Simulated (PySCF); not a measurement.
Caution: the highest occupied level lies above zero, a sign of self-interaction error and of too few diffuse functions. This triplet is an excited state, 0.59 eV above the relaxed singlet at the level composite: frozen-core CCSD(T) with HF/aug-cc-pVQZ and the correlation energy extrapolated as X^-3 from aug-cc-pVTZ and aug-cc-pVQZ, plus CCSDT(Q) minus CCSD(T) in aug-cc-pVDZ.

B3LYP has the VWN-RPA correlation part, as in Gaussian. 

H2Al, SMILES `[AlH2-]` (excited triplet) (charge -1, multiplicity 3)

Level of theory: B3LYP-D3(BJ)/def2-TZVPD (PySCF 2.14.0).

| Property | Value |
|---|---|
| highest occupied spin orbital | 1.76 eV |
| total energy | -243.6021 Ha |
| cost | about 8 core-seconds (a rough figure) |

```xyz
3

Al    -0.0013     0.5606     0.0000
H     -1.3914    -0.2833     0.0000
H      1.3927    -0.2772     0.0000
```
Charge -1, spin multiplicity 3.
